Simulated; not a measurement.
Am2+, 93 electrons, occupied as [Rn] 5f7. Calculated with a radial shooting solver on a logarithmic mesh with Libxc functionals: scalar-relativistic Kohn-Sham, r2SCAN, spin-unpolarised, spherical densities, finite nucleus; meta-GGA in the generalised Kohn-Sham scheme; Fermi nuclear charge, rms radius 5.9048 fm.

Local quantities along the radius. ELF = 1/(1 + alpha^2) is the electron localisation function; alpha = (tau - tau_W)/tau_unif compares the Pauli kinetic energy density with that of the uniform gas. tau is taken from the large components.

r (bohr)     ELF    alpha
0.0008504  1.000  0.01911
0.000998   1.000  0.02057
0.001171   1.000  0.02236
0.001363   0.999  0.02445
0.0016     0.999  0.02720
0.001878   0.999  0.03070
0.002186   0.999  0.03497
0.002565   0.998  0.04084
0.00301    0.998  0.04873
0.003532   0.996  0.05957
0.004112   0.995  0.07394
0.004826   0.991  0.09565
0.005663   0.984   0.1280
0.006593   0.970   0.1744
0.007737   0.941   0.2503
0.009079   0.879   0.3704
0.01065    0.763   0.5575
0.0124     0.603   0.8117
0.01456    0.439    1.130
0.01708    0.347    1.372
0.01989    0.344    1.379
0.02334    0.429    1.155
0.02738    0.568   0.8715
0.03214    0.690   0.6704
0.03741    0.743   0.5875
0.0439     0.723   0.6196
0.05152    0.609   0.8010
0.05998    0.447    1.113
0.07038    0.350    1.362
0.0826     0.411    1.197
0.09693    0.578   0.8543
0.1128     0.691   0.6684
0.1324     0.681   0.6846
0.1554     0.510   0.9801
0.1809     0.328    1.433
0.2123     0.361    1.331
0.2491     0.580   0.8515
0.2924     0.710   0.6394
0.3403     0.685   0.6775
0.3994     0.504   0.9920
0.4687     0.311    1.488
0.5456     0.363    1.323
0.6403     0.580   0.8509
0.7514     0.639   0.7522
0.8818     0.537   0.9277
1.027      0.420    1.175
1.205      0.405    1.212
1.414      0.492    1.017
1.646      0.560   0.8858
1.931      0.538   0.9265
2.266      0.402    1.219
2.66       0.200    2.001
3.096      0.062    3.891
3.634      0.011    9.336
4.264      0.002    25.38
4.964      0.000    69.08
5.825      0.000    204.0
6.836      0.000    656.9

On this mesh the ELF has minima near r = 0.020, 0.070, 0.18, 0.47, 1.2 bohr, which separate the shells, and maxima near 0.037 (0.74), 0.11 (0.69), 0.29 (0.71), 0.75 (0.64), 1.6 (0.56).

Self-consistent cycle (total energy in hartree, residual of the potential): 1: -30347.82014, 2e+01; 2: -30365.10970, 9e+00; 3: -30368.67188, 1e+00; 4: -30368.75708, 1e+00; 5: -30368.91187, 4e-01; 6: -30368.98960, 9e-02; 7: -30368.99340, 3e-03; 8: -30368.99343, 5e-03; 9: -30368.99346, 2e-04; 10: -30368.99345, 2e-04; 11: -30368.99345, 1e-05; 12: -30368.99345, 6e-06.

Timing: the run behind this took 0.29 s on one thread of Intel Xeon Platinum 8259CL. The host was shared with other jobs, which can slow a run.
